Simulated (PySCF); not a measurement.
C₂H₆OSi. Atoms are numbered in the order given.

```xyz
10

C     -1.6677    -0.2705    -0.4876
Si    -0.3598     0.7329     0.4059
C      1.3399    -0.1582     0.1454
O      1.4194    -1.1836    -0.4945
H     -1.6896    -1.2968    -0.0892
H     -2.6702     0.1713    -0.3791
H     -1.4247    -0.3338    -1.5596
H     -0.2333     2.1247    -0.1242
H     -0.6053     0.8262     1.8775
H      2.2717     0.2894     0.6005
```
Charge 0, spin multiplicity 1.

The structure is a stationary point at B3LYP-D3(BJ)/def2-SVP. The values are those of a single conformer.

Computed with PBE/def2-TZVP in PySCF.

ESP charges are fitted to the potential on shells at 1.4 to 2.0 van der Waals radii. Atomic charges (e):

```json
[
 {"atom": "C1", "ESP fit": "-0.59", "meta-Löwdin": "-0.59", "Mulliken": "-0.46", "IAO": "-0.72", "Löwdin": "-0.46"},
 {"atom": "Si2", "ESP fit": "0.43", "meta-Löwdin": "0.53", "Mulliken": "0.19", "IAO": "0.67", "Löwdin": "0.27"},
 {"atom": "C3", "ESP fit": "0.28", "meta-Löwdin": "0.06", "Mulliken": "0.03", "IAO": "0.01", "Löwdin": "-0.40"},
 {"atom": "O4", "ESP fit": "-0.36", "meta-Löwdin": "-0.34", "Mulliken": "-0.21", "IAO": "-0.35", "Löwdin": "0.13"},
 {"atom": "H5", "ESP fit": "0.16", "meta-Löwdin": "0.14", "Mulliken": "0.14", "IAO": "0.17", "Löwdin": "0.14"},
 {"atom": "H6", "ESP fit": "0.16", "meta-Löwdin": "0.14", "Mulliken": "0.14", "IAO": "0.17", "Löwdin": "0.13"},
 {"atom": "H7", "ESP fit": "0.16", "meta-Löwdin": "0.14", "Mulliken": "0.14", "IAO": "0.17", "Löwdin": "0.14"},
 {"atom": "H8", "ESP fit": "-0.12", "meta-Löwdin": "-0.08", "Mulliken": "-0.02", "IAO": "-0.11", "Löwdin": "-0.02"},
 {"atom": "H9", "ESP fit": "-0.12", "meta-Löwdin": "-0.08", "Mulliken": "-0.02", "IAO": "-0.11", "Löwdin": "-0.02"},
 {"atom": "H10", "ESP fit": "-0.01", "meta-Löwdin": "0.07", "Mulliken": "0.07", "IAO": "0.09", "Löwdin": "0.10"}
]
```

Task: Give the Mayer and Wiberg (Löwdin basis) orders of the bonds. (An estimate is asked for; the answer gives what the named calculation found.)

Result: 
```json
[
 {"bond": "C1–Si2", "Mayer": "1.03", "Wiberg": "1.26"},
 {"bond": "Si2–C3", "Mayer": "0.93", "Wiberg": "1.10"},
 {"bond": "C3–O4", "Mayer": "2.07", "Wiberg": "2.81"},
 {"bond": "C1–H5", "Mayer": "0.94", "Wiberg": "0.89"},
 {"bond": "C1–H6", "Mayer": "0.94", "Wiberg": "0.90"},
 {"bond": "C1–H7", "Mayer": "0.94", "Wiberg": "0.90"},
 {"bond": "Si2–H8", "Mayer": "0.93", "Wiberg": "0.91"},
 {"bond": "Si2–H9", "Mayer": "0.93", "Wiberg": "0.91"},
 {"bond": "C3–H10", "Mayer": "0.88", "Wiberg": "0.89"}
]
```
